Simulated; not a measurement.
# Molecular dynamics of ClFH$_{4}$OSi

The input (input.yaml):

```yaml
crystal:
  periodic: [false, false, false]
  atoms:
    - { symbol: Si, position_ang: [-0.222257, 0.088077, -0.157645] }
    - { symbol: Cl, position_ang: [0.070049, -1.265024, 2.128577] }
    - { symbol: H, position_ang: [0.913874, 0.872878, 0.336536] }
    - { symbol: F, position_ang: [-0.872268, 0.940821, -1.368466] }
    - { symbol: H, position_ang: [-0.113021, -1.270661, -0.70691] }
    - { symbol: O, position_ang: [-1.644055, 0.325116, 0.930352] }
    - { symbol: H, position_ang: [-2.522786, 0.17216, 0.543366] }
    - { symbol: H, position_ang: [-1.329536, -0.369668, 1.719089] }
basis:
  gaussian: { orbitals: "6-31G*" }
hamiltonian:
  xc: pbe0
  dispersion: d4
md:
  timestep: 0.5
  n_steps: 200
  ensemble: nve
  temperature: 300.0
  initial_velocities: maxwell_boltzmann
  seed: 3865
```

Command:

```bash
$ dft run input.yaml --threads 1 --pin off --max-ram 2048MiB --backend cpu --events-out ev --progress --plain --runs-dir out
```

It starts at the highest image of a converged band, a first-order saddle point between two minima.

Output, in part (step lines, the closing report, with atoms numbered from 0):

```
md step     0: t =     0.00 fs  T =   300.0 K  F+E_penalty+E_count = -25217.97589927 eV  E_kin = 0.232668 eV  conserved = -25217.74323127 eV  (24 SCF iters)
md step     1: t =     0.50 fs  T =   285.7 K  F+E_penalty+E_count = -25217.96435419 eV  E_kin = 0.221597 eV  conserved = -25217.74275722 eV  (29 SCF iters)
md step     2: t =     1.00 fs  T =   248.9 K  F+E_penalty+E_count = -25217.93501653 eV  E_kin = 0.193000 eV  conserved = -25217.74201654 eV  (30 SCF iters)
md step     3: t =     1.50 fs  T =   203.3 K  F+E_penalty+E_count = -25217.89893792 eV  E_kin = 0.157633 eV  conserved = -25217.74130492 eV  (30 SCF iters)
md step     4: t =     2.00 fs  T =   162.9 K  F+E_penalty+E_count = -25217.86711285 eV  E_kin = 0.126313 eV  conserved = -25217.74079953 eV  (23 SCF iters)
md step     5: t =     2.50 fs  T =   137.8 K  F+E_penalty+E_count = -25217.84749300 eV  E_kin = 0.106910 eV  conserved = -25217.74058274 eV  (23 SCF iters)
md step     6: t =     3.00 fs  T =   132.6 K  F+E_penalty+E_count = -25217.84351050 eV  E_kin = 0.102830 eV  conserved = -25217.74068001 eV  (23 SCF iters)
md step     7: t =     3.50 fs  T =   145.1 K  F+E_penalty+E_count = -25217.85361599 eV  E_kin = 0.112544 eV  conserved = -25217.74107247 eV  (24 SCF iters)
[... lines left out ...]
Total energy: -25218.50208386 eV, -926.7628578672 hartree
Atom 0 at    -0.441225     0.484353    -0.452818 Å, force    -1.476956    -0.678603     0.211018 eV/Å
Atom 1 at     0.267616    -1.751173     2.755293 Å, force    -0.392879     0.452098    -0.320679 eV/Å
Atom 2 at     0.672551     1.261788     0.086284 Å, force     0.319182     0.295629     0.076554 eV/Å
Atom 3 at    -0.883620     1.056199    -1.881160 Å, force     0.079993     0.376914     0.000307 eV/Å
Atom 4 at    -0.213708    -0.945998    -0.673219 Å, force     0.306113    -0.227229     0.117365 eV/Å
Atom 5 at    -1.749911     0.483856     0.624896 Å, force     0.829901     1.531620     0.182766 eV/Å
Atom 6 at    -1.904913     1.386782     1.024224 Å, force     0.100082    -1.380652    -0.524271 eV/Å
Atom 7 at    -0.558548    -0.935858     2.149432 Å, force     0.234563    -0.369778     0.256939 eV/Å
Dipole moment:    -0.021699     0.516791     0.040175 e Å
```

The steps, from the saved trajectory:

| time (fs) | T (K) | potential energy less start (eV) | conserved less start (meV/atom) |
| --- | --- | --- | --- |
| 0 | 300 | 0.000 | 0.00 |
| 3 | 133 | 0.132 | 0.32 |
| 6 | 168 | 0.104 | 0.21 |
| 9 | 204 | 0.075 | 0.05 |
| 12 | 118 | 0.143 | 0.29 |
| 15 | 193 | 0.085 | 0.23 |
| 18 | 198 | 0.080 | 0.13 |
| 21 | 233 | 0.054 | 0.21 |
| 24 | 182 | 0.094 | 0.34 |
| 27 | 346 | -0.035 | 0.09 |
| 30 | 405 | -0.080 | 0.18 |
| 33 | 350 | -0.036 | 0.41 |
| 36 | 632 | -0.258 | 0.00 |
| 39 | 494 | -0.148 | 0.24 |
| 42 | 557 | -0.197 | 0.30 |
| 45 | 567 | -0.205 | 0.21 |
| 48 | 713 | -0.321 | 0.01 |
| 51 | 666 | -0.281 | 0.33 |
| 54 | 739 | -0.339 | 0.18 |
| 57 | 769 | -0.363 | 0.12 |
| 60 | 761 | -0.357 | 0.15 |
| 63 | 695 | -0.304 | 0.33 |
| 66 | 932 | -0.491 | -0.12 |
| 69 | 770 | -0.362 | 0.27 |
| 72 | 844 | -0.420 | 0.19 |
| 75 | 787 | -0.376 | 0.12 |
| 78 | 903 | -0.468 | -0.02 |
| 81 | 815 | -0.397 | 0.26 |
| 84 | 908 | -0.471 | 0.07 |
| 87 | 983 | -0.530 | 0.00 |
| 90 | 855 | -0.428 | 0.30 |
| 93 | 1015 | -0.554 | 0.03 |
| 96 | 919 | -0.479 | 0.08 |
| 99 | 855 | -0.429 | 0.25 |

The run went to its last step. The conserved energy stayed within 0.47 meV per atom of its start (net change -0.0014 meV per atom), so the integration is sound. The kinetic energy rose, since the run started high on the potential surface and went downhill. It ends in pieces (ClH + FH3OSi), so much of that is their flight and rotation, not heat. A run of 0.1 ps of so small a system gives no equilibrium averages. The orbitals stay closed-shell, which can raise the energy where a bond breaks towards radicals; this wasn't checked here.

Between its relaxed ends the band would form Si1–O6, Cl2–H8 and break Si1–Cl2, O6–H8. These pairs go: Si1–O6 1.81 → 1.70 Å, Cl2–H8 1.71 → 1.31 Å, Si1–Cl2 2.67 → 3.97 Å, O6–H8 1.10 → 2.40 Å. In the last frame they stand as after the step (other bonds may differ from the relaxed reactants and products). It ends as ClH + FH3OSi. Pairs count as bonded within 1.25 times the sum of covalent radii (0.12 Å more for H–H).

Last frame:

```xyz
8
Properties=species:S:1:pos:R:3
Si -0.441 0.484 -0.453
Cl 0.268 -1.751 2.755
H 0.673 1.262 0.086
F -0.884 1.056 -1.881
H -0.214 -0.946 -0.673
O -1.750 0.484 0.625
H -1.905 1.387 1.024
H -0.558 -0.936 2.149
```

Run time: 11 min on 1 thread of Arm Neoverse V1, with other jobs on the host, peak memory 0.17 GiB.
